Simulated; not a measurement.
Correlation energies from several functionals, in hartree. Species: Zr39+ 1s1; Cr+ [Ar] 3d5; N3+ [He] 2s2; Rg [Rn] 5f14 6d10 7s1. All-electron calculation, non-relativistic Kohn-Sham, PBE, spin-polarised, spherical densities, point nucleus. Program: a radial shooting solver on a logarithmic mesh with Libxc functionals. Every spin shell is full or empty, so the densities are truly spherical. Functionals are evaluated on that one density, not self-consistently.

functional       Zr39+       Cr+        N3+       Rg
PW92         -0.069794   -1.9208   -0.29214  -12.087
Wigner               0   -1.1104   -0.20357  -6.0209
Chachiyo     -0.069577   -1.8838   -0.28622  -11.967
PBE         -0.0060201  -0.97730  -0.098790  -7.3495
PW91         -0.011437   -1.0667   -0.11329  -7.8488
AM05         -0.060815   -1.7608   -0.25631  -11.469
OP (B88)             0  -0.96900   -0.12857  -6.1180
revTPSS              0  -0.99751   -0.10539  -7.3933
SCAN                 0  -0.97943  -0.099984  -7.4014
B95                  0   -1.1502   -0.12505  -9.1889

Run times: 4 timed runs behind this took 0.09 to 0.54 s of wall time each, on one thread (processor not recorded).
